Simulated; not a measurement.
Program: an electronic-structure code.

Input:

```yaml
crystal:
  periodic: [false, false, false]
  atoms:
    - { symbol: B, position_ang: [-0.000195, 0.147951, 0.121634] }
    - { symbol: Cl, position_ang: [-0.008019, 0.54229, 1.874597] }
    - { symbol: F, position_ang: [1.147734, 0.198377, -0.535308] }
    - { symbol: F, position_ang: [-1.151645, 0.127498, -0.530377] }
    - { symbol: F, position_ang: [0.068858, -1.988126, 0.551554] }
    - { symbol: H, position_ang: [0.063568, -1.757188, 1.468599] }
basis:
  gaussian: { orbitals: def2-SVP }
hamiltonian:
  xc: pbe
  dispersion: d4
neb:
  order_check: false
  images: 5
  f_tol: 0.05
  max_iterations: 8
  spring: -5.0
  final_atoms:
    - { symbol: B, position_ang: [0.01510712, -0.38238091, -0.44873709] }
    - { symbol: Cl, position_ang: [0.00722046, 0.07205601, 2.49378847] }
    - { symbol: F, position_ang: [1.14385529, 0.2692049, -0.67687864] }
    - { symbol: F, position_ang: [-1.15218592, 0.19926514, -0.67180343] }
    - { symbol: F, position_ang: [0.05520047, -1.668667, -0.10354367] }
    - { symbol: H, position_ang: [0.05110358, -1.21867613, 2.35787337] }
  initial_path:
    images:
      - { positions_ang: [[-0.000195, 0.147951, 0.121634], [-0.008019, 0.54229, 1.874597], [1.147734, 0.198377, -0.535308], [-1.151645, 0.127498, -0.530377], [0.068858, -1.988126, 0.551554], [0.063568, -1.757188, 1.468599]] }
      - { positions_ang: [[-0.00098903, 0.10117328, 0.08351269], [-0.00613442, 0.35239211, 1.98872885], [1.14530332, 0.14039692, -0.57442395], [-1.14967089, 0.08890424, -0.57113076], [0.07047702, -1.83734514, 0.53225794], [0.061315, -1.5747194, 1.49175422]] }
      - { positions_ang: [[-0.00178306, 0.05439555, 0.04539138], [-0.00424984, 0.16249423, 2.1028607], [1.14287263, 0.08241683, -0.61353989], [-1.14769677, 0.05031047, -0.61188451], [0.07209604, -1.68656428, 0.51296188], [0.059062, -1.3922508, 1.51490945]] }
      - { positions_ang: [[-0.00257709, 0.00761783, 0.00727007], [-0.00236526, -0.02740366, 2.21699255], [1.14044195, 0.02443675, -0.65265584], [-1.14572266, 0.01171671, -0.65263827], [0.07371506, -1.53578343, 0.49366582], [0.056809, -1.2097822, 1.53806467]] }
      - { positions_ang: [[0.00331764, -0.12238175, -0.14473232], [0.00082998, 0.00574956, 2.30925786], [1.14157973, 0.10602613, -0.66073011], [-1.14787708, 0.07423285, -0.65902666], [0.06754353, -1.58007795, 0.29459599], [0.0549072, -1.21274684, 1.81133424]] }
      - { positions_ang: [[0.00921238, -0.25238133, -0.29673471], [0.00402522, 0.03890279, 2.40152316], [1.14271751, 0.18761552, -0.66880437], [-1.1500315, 0.13674899, -0.66541504], [0.061372, -1.62437248, 0.09552616], [0.05300539, -1.21571149, 2.0846038]] }
      - { positions_ang: [[0.01510712, -0.38238091, -0.44873709], [0.00722046, 0.07205601, 2.49378847], [1.14385529, 0.2692049, -0.67687864], [-1.15218592, 0.19926514, -0.67180343], [0.05520047, -1.668667, -0.10354367], [0.05110358, -1.21867613, 2.35787337]] }
```

Command:

```bash
$ dft run input.yaml --threads 1 --pin off --max-ram 2048MiB --backend cpu --events-out ev --progress --plain --runs-dir out
```

**Question.** Does this input run?

**Answer.** The program refused the input.

```
Error: invalid value for `neb.spring`: must be finite and > 0; got -5 eV/Å²
```

Cost: the PBE-D4/def2-SVP path search behind this (6 atoms in its input) lasted 0.02 s of wall time on one thread of Arm Neoverse V2. The host was shared, so the time is rough. The program was a development build.
